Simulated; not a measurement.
Results of a calculation; reference values are marked as such.
Q: Rf+, 103 electrons, occupied as [Rn] 5f14 6d1 7s2. Level of theory: Dirac Kohn-Sham, AM05, spin-unpolarised, spherical densities, finite nucleus; open shells are shared between the two j in proportion to 2j + 1; Fermi nuclear charge, rms radius 5.95 fm (estimated from 0.836 A^(1/3) + 0.57 fm) (a radial shooting solver on a logarithmic mesh with Libxc functionals).

Spin-orbit splittings of the eigenvalues, e(l+1/2) - e(l-1/2), with zeta = 2 splitting/(2l+1) and mean radii in bohr:

| shell | occ. | splitting (eV) | zeta (eV) | <r> j=l-1/2 | <r> j=l+1/2 |
|---|---|---|---|---|---|
| 2p | 6 | 7183 | 4789 | 0.03664 | 0.04864 |
| 3p | 6 | 1707 | 1138 | 0.1130 | 0.1345 |
| 3d | 10 | 317.4 | 126.9 | 0.1151 | 0.1211 |
| 4p | 6 | 471.7 | 314.5 | 0.2576 | 0.2979 |
| 4d | 10 | 81.65 | 32.66 | 0.2905 | 0.3017 |
| 4f | 14 | 23.21 | 6.631 | 0.2827 | 0.2880 |
| 5p | 6 | 127.0 | 84.68 | 0.5387 | 0.6223 |
| 5d | 10 | ? | ? | 0.6731 | 0.7009 |
| 5f | 14 | 2.993 | 0.8553 | 0.9280 | 0.9579 |
| 6p | 6 | 20.64 | 13.76 | 1.258 | 1.530 |
| 6d | 1 | 1.130 | 0.4519 | 2.341 | 2.516 |
| 7p | 0 | 1.838 | 1.226 | 3.710 | 4.462 |

Estimate the 5d splitting.

A: 18.54 eV (zeta = 7.417 eV).

Run time: the calculation behind this needed 0.32 s on one thread (processor not recorded).
